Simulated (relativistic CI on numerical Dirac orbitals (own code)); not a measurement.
Radial Dirac CI calculation of Nb+.

Command:

```sh
python run_levels.py task.json out
```

Input:

```
atom Nb  Z=41  charge=1  electrons=40
nucleus A=93  rms_radius_fm=4.3240
hamiltonian dirac-coulomb  breit=off  qed=on  c_scale=1
orbitals kli  potential=per-configuration
slater_scale 1
correlation none
mixing on
grid step=0.0125 r_max=100.6
scf mixing=0.4 start=green max_iterations=150 tolerance=2e-08 node_fill=0.05
configurations
  [Kr] 4d4
  [Kr] 4d3 5s
  [Kr] 4d2 5s2
  [Kr] 4d3 5p
  [Kr] 4d2 5s 5p
end
```

Output:

```
SCF 1: [Kr] 4d4
 iter      energy (Ha)   residual   last orbital (Ha)
    1     -3810.451716   1.57e+00     -0.88799
    2     -3817.327253   4.49e-01     -0.48582
    3     -3817.894230   1.29e-01     -0.45645
    4     -3817.931910   2.34e-02     -0.50455
    5     -3817.932830   1.44e-02     -0.49269
    6     -3817.932704   5.02e-04     -0.48739
    7     -3817.932749   1.26e-04     -0.48786
    8     -3817.932755   2.86e-05     -0.48779
    9     -3817.932753   2.25e-06     -0.48777
   10     -3817.932753   1.55e-06     -0.48777
   11     -3817.932753   4.42e-08     -0.48777
   12     -3817.932753   3.33e-09     -0.48777
SCF 2: [Kr] 4d3 5s
 iter      energy (Ha)   residual   last orbital (Ha)
    1     -3811.088824   1.51e+00     -0.59425
    2     -3817.292735   4.59e-01     -0.48231
    3     -3817.895870   1.22e-01     -0.46587
    4     -3817.903533   1.15e-01     -0.47388
    5     -3817.932486   2.17e-02     -0.48608
    6     -3817.932445   1.62e-02     -0.48154
    7     -3817.932391   5.33e-03     -0.47370
    8     -3817.932341   4.12e-03     -0.47258
    9     -3817.932352   3.28e-03     -0.47120
   10     -3817.932349   2.64e-03     -0.47014
   11     -3817.932350   2.50e-03     -0.46990
   12     -3817.932349   2.76e-06     -0.46569
   13     -3817.932349   1.17e-06     -0.46569
   14     -3817.932349   9.27e-08     -0.46569
   15     -3817.932349   4.91e-08     -0.46569
   16     -3817.932349   5.43e-09     -0.46569
      ... 23 steps not shown
SCF 5: [Kr] 4d2 5s 5p
 iter      energy (Ha)   residual   last orbital (Ha)
    1     -3811.499400   1.40e+00     -0.40575
    2     -3817.070080   4.64e-01     -0.35849
    3     -3817.713669   1.15e-01     -0.35644
    4     -3817.742503   2.14e-02     -0.36726
    5     -3817.741385   1.46e-02     -0.36298
    6     -3817.742401   4.67e-04     -0.36428
    7     -3817.742431   1.06e-04     -0.36434
    8     -3817.742429   1.97e-05     -0.36432
    9     -3817.742428   5.65e-06     -0.36432
   10     -3817.742428   5.97e-07     -0.36432
   11     -3817.742428   1.55e-08     -0.36432
orbital energies (Ha): 3p3/2 -13.0164  3d3/2 -7.7168  3d5/2 -7.6111  4s -2.5124  4p1/2 -1.6937  4p3/2 -1.6192  4d3/2 -0.4937  4d5/2 -0.4878
configuration averages (Ha): Dirac-Coulomb, Breit, QED
  4d4                          -3817.932753    0.000000    1.492568
  4d3 5s                       -3817.932349    0.000000    1.492870
  4d2 5s2                      -3817.863660    0.000000    1.493221
  4d3 5p                       -3817.798958    0.000000    1.492630
  4d2 5s 5p                    -3817.742428    0.000000    1.492981
levels: no., configuration, term, J, E (cm-1), weight
   1 4d4                    5D   0                0.0  0.99
   2 4d4                    5D   1              134.9  0.99
   3 4d4                    5D   2              385.4  1.00
   4 4d3 5s                 5F   1              669.8  1.00
   5 4d4                    5D   3              728.3  1.00
   6 4d3 5s                 5F   2              926.4  1.00
   7 4d4                    5D   4             1145.9  0.99
   8 4d3 5s                 5F   3             1305.7  1.00
   9 4d3 5s                 5F   4             1798.7  1.00
  10 4d3 5s                 5F   5             2392.2  1.00
  11 4d4                    3P   0             6228.5  0.61
  12 4d4                    3P   1             6749.8  0.60
  13 4d4                    3P   2             7703.9  0.58
  14 4d4                    3F   2             8878.6  0.54
lowest total energy -3816.528717 Ha
end: converged
```

Against the reference input this run has: Breit term off. The reference run ends at -3814.297542 Ha with Breit and QED terms.

With so few configurations and no correlation, terms lie too far apart (by 10 to 50 % or more near neutrality), their order can be wrong, and levels of other configurations are missing. Terms and fine structure of an open d or f shell near neutrality can be off by tens of per cent either way.
